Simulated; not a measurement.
Values are calculated unless marked as measured or tabulated.
Level of theory: scalar-relativistic Kohn-Sham, LDA (Slater exchange, Perdew-Wang correlation), spin-polarised, spherical densities, finite nucleus; open shells are filled with parallel spins first (spin-orbit coupling, left out, can overturn this in heavy ions); Fermi nuclear charge, rms radius of each element as measured or else 0.836 A^(1/3) + 0.57 fm (a radial shooting solver on a logarithmic mesh with Libxc functionals). Response by self-consistent Sternheimer equations with the Hartree and adiabatic LDA kernel, the relativistic mass of each level held fixed and spin-orbit coupling left out. For heavy and open-shell atoms this level of theory can miss by tens of per cent. Rank Pu, Pu+, Pu4+, Pu2+, Pu3+, Pu6+, Pu5+ (NIST ground configurations) by static dipole polarisability, largest first.

Answer. Pu 142.1, Pu+ 60.44, Pu2+ 16.26, Pu3+ 9.707, Pu4+ 7.125, Pu5+ 5.670, Pu6+ 4.743 bohr^3.

Cost: 7 timed runs behind this took 1.6 to 4.4 s of wall time each (median 1.7 s), on one thread (processor not recorded).
